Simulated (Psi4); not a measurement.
C$_{6}$H$_{16}$N$_{2}$, charge +1, doublet, geometry from GFN2-xTB (a state made from the parent by changing its charge; the spin is typed, not shown lowest). Base run: R2SCAN/6-31G (Psi4 1.11).

Psi4 was given this input:
```
memory 2 GB

molecule mol {
1 2
  C     2.258999   -1.067161    1.113909
  N     1.322709   -0.374449    0.278824
  C     1.581234    0.984246   -0.070656
  C     0.539180   -1.141724   -0.637765
  C    -0.726008   -0.403151   -1.145153
  N    -1.311649    0.465901   -0.173280
  C    -1.468478   -0.051869    1.146697
  C    -2.208330    1.486140   -0.630372
  H     2.540300   -0.436867    1.956577
  H     1.819375   -1.989004    1.491947
  H     3.173480   -1.328031    0.566679
  H     0.642289    1.550616   -0.023274
  H     1.966344    1.079415   -1.092010
  H     2.294591    1.424228    0.621165
  H     0.258936   -2.077046   -0.145848
  H     1.118869   -1.407329   -1.534268
  H    -0.487148    0.189965   -2.032003
  H    -1.432493   -1.186020   -1.458677
  H    -0.477222   -0.185685    1.598520
  H    -2.045295    0.637192    1.757888
  H    -1.960475   -1.030884    1.148019
  H    -3.203397    1.080642   -0.852187
  H    -1.824235    1.948820   -1.538322
  H    -2.320917    2.250943    0.137020
}

set basis 6-31g
set reference uks

energy('r2scan')
print_variables()
```

The base run was repeated with changes; each row names its change, and settings that it needs were set with it.

```json
[
 {"change": "base", "ΔE vs base (eV)": "0.00", "<S^2>": "0.754", "SCF cycles": "10"},
 {"change": "charge = 1; multiplicity = 6", "ΔE vs base (eV)": "17.06", "<S^2>": "8.762", "SCF cycles": "14"},
 {"change": "charge = 3; multiplicity = 2", "ΔE vs base (eV)": "30.76", "<S^2>": "0.766", "SCF cycles": "11"},
 {"change": "charge = 0; multiplicity = 1", "ΔE vs base (eV)": "-6.09", "<S^2>": "0.000", "SCF cycles": "9"},
 {"change": "charge = 1; multiplicity = 4", "ΔE vs base (eV)": "6.52", "<S^2>": "3.761", "SCF cycles": "11"},
 {"change": "charge = 2; multiplicity = 3", "ΔE vs base (eV)": "12.03", "<S^2>": "2.010", "SCF cycles": "9"},
 {"change": "charge = 2; multiplicity = 1", "ΔE vs base (eV)": "12.46", "<S^2>": "0.000", "SCF cycles": "9"}
]
```

Open shells are given as the SCF converged; they aren't shown to be the lowest states, and a large step between rows can be another state.

All states are at the same geometry, so the differences are vertical. Another spin state of an ion may lie lower. Anions depend strongly on diffuse functions, and one that lies above the neutral species isn't bound at this level. A row whose <S^2> is well above S(S+1) is a mixture of spin states.
